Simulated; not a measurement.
Values are calculated unless marked as measured or tabulated.
Ta+, configuration [Xe] 4f14 5d3 6s1 (the NIST ground configuration).

Level of theory: Dirac Kohn-Sham, LDA (Slater exchange, Perdew-Wang correlation), spin-unpolarised, spherical densities, point nucleus; open shells are shared between the two j in proportion to 2j + 1; speed of light set to 685.18 atomic units (5 times the physical value, a model run) (a radial shooting solver on a logarithmic mesh with Libxc functionals).

Energy parts (eV):
total: -403382.25
kinetic: 404790.18
electron-nucleus: -961769.72
Hartree: 161556.37
exchange-correlation: -7959.08

Orbitals (lengths in bohr, moments of r in powers of bohr; r(max) is where P^2 peaks; r(90%) holds 90 % of the orbital's charge):
orbital  occ.  eigenvalue (eV)   r(max)  r(90%)       <r^4>      <r>  small-component weight
1s1/2       2        -62105.11  0.01370  0.0368   8.281e-07  0.02069                2.80e-03
2s1/2       2        -10199.33  0.07479   0.134   0.0001351  0.08743                6.15e-04
2p1/2       2        -9772.649  0.05797   0.119  0.00008490  0.07390                6.19e-04
2p3/2       4        -9730.378  0.05822   0.120  0.00008599  0.07419                6.17e-04
3s1/2       2        -2322.155   0.2059   0.325    0.004755   0.2226                2.03e-04
3p1/2       2        -2124.760   0.1940   0.317    0.004248   0.2126                2.01e-04
3p3/2       4        -2115.782   0.1945   0.317    0.004289   0.2131                2.00e-04
3d3/2       4        -1747.846   0.1534   0.290    0.002929   0.1870                1.96e-04
3d5/2       6        -1745.497   0.1536   0.290    0.002939   0.1872                1.96e-04
4s1/2       2        -464.5265   0.4642   0.714      0.1133   0.4978                6.50e-05
4p1/2       2        -382.6688   0.4652   0.734      0.1258   0.5054                6.16e-05
4p3/2       4        -380.6366   0.4663   0.736      0.1270   0.5066                6.14e-05
4d3/2       4        -232.0242   0.4635   0.788      0.1653   0.5253                5.40e-05
4d5/2       6        -231.5709   0.4639   0.788      0.1659   0.5258                5.39e-05
5s1/2       2         -67.8586    1.075    1.73       3.892    1.200                1.37e-05
5p1/2       2         -44.6683    1.162    1.96       6.384    1.336                1.10e-05
5p3/2       4         -44.3874    1.165    1.96       6.462    1.340                1.09e-05
4f5/2       6         -39.3202   0.4334    1.03      0.5600   0.6183                3.79e-05
4f7/2       8         -39.2348   0.4336    1.03      0.5617   0.6187                3.79e-05
5d3/2     1.2         -11.6443    1.543    3.21       46.58    2.035                4.80e-06
5d5/2     1.8         -11.6170    1.545    3.22       46.85    2.037                4.79e-06
6s1/2       1         -10.6146    2.897    4.81       228.6    3.312                1.84e-06

The highest occupied level is 6s1/2 at -10.615 eV. The density falls to 0.001 e/bohr^3 at r = 4.44 bohr.

The calculation behind this needed 0.15 s (wall time) on one thread (processor not recorded).
